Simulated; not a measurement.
Reactions of `C[O][SnH]([OH])[OH]`.

Isolated molecules relaxed with PBE0-D4/def2-TZVP; ΔE leaves out vibrations. CBS: MP2 limit from def2 TZ/QZ plus the TZ coupled-cluster correction, frozen cores. This one scheme is used for every species, atoms too. DFT in def2-TZVPP. Open shells (•) are unrestricted, without spin–orbit coupling. Spin–orbit coupling would lower the free atoms: a little for C, O; strongly for Sn. def2 core potentials past Kr. For Br, Sn outer-core shells are correlated without core-valence functions, so the limit isn't a true one: a few kJ/mol of doubt a bond, and 10 to 20 or more in all where bonds break to atoms. Scalar relativity is left out up to krypton. Each species was taken in one conformer, which may not be the lowest.

```
                                                              reaction  B2PLYP (kJ/mol)  PBE0-D4 (kJ/mol)  CCSD/CBS(def2) (kJ/mol)  CCSD(T)/CBS(def2) (kJ/mol)
                    `C[O][SnH]([OH])[OH]` → `C[O]`• + `[OH][SnH][OH]`•              327               317                      354                         365
           `C[O][SnH]([OH])[OH]` + HBr → `[OH][SnH]([OH])[Br]` + CH₃OH              -82               -91                      -84                         -82
          `C[O][SnH]([OH])[OH]` + CH₄ → `[CH3][SnH]([OH])[OH]` + CH₃OH               43                36                       40                          41
     `C[O][SnH]([OH])[OH]` → `[CH2]` (triplet) + `[OH][SnH]([OH])[OH]`              369               373                      364                         375
             `C[O][SnH]([OH])[OH]` + HCl → `C[O][SnH]([OH])[Cl]` + H₂O              -65               -73                      -69                         -68
`C[O][SnH]([OH])[OH]` + `COB(N)O` → `COB(N)OC` + `[OH][SnH]([OH])[OH]`               -4                -4                       -3                          -3
                      `C[O][SnH]([OH])[OH]` → `[OH][SnH2][OH]` + `C=O`              124               139                      139                         140
          `C[O][SnH]([OH])[OH]` + BH₃ → `[BH2][SnH]([OH])[OH]` + CH₃OH               38                26                       37                          39
                        `C[O][SnH]([OH])[OH]` → C• + 6 H• + 3 O• + Sn•             3763              3768                     3786                        3858
           `C[O][SnH]([OH])[OH]` + HCl → `[OH][SnH]([OH])[Cl]` + CH₃OH              -70               -77                      -69                         -67
```

Largest T1 diagnostic: 0.019, for `C[O]`•.

Wall-clock times of runs on species here (2 to 14 atoms): PBE0-D4/def2-TZVPP single point (20 runs), 0.2 to 7.5 s each on 2 to 8 threads; CCSD(T)/def2-TZVPP single point (20 runs), 0.25 s to 4.2 min each on 2 to 8 threads, plus one NVIDIA H100 GPU for 2 of the runs; PBE0-D4/def2-TZVP relaxation (20 runs), 0.65 to 83 s each on 2 to 8 threads, plus one NVIDIA H100 GPU for 2 of the runs; PBE0-D4/def2-TZVP vibrational analysis (18 runs), 0.8 s to 2.2 min each on 2 to 8 threads, plus one NVIDIA H100 GPU for one of the runs. They ran on various AMD EPYC, Arm Neoverse and Intel Xeon processors (where recorded). Some hosts and some GPUs were shared, so the times are rough. The program was a development build.
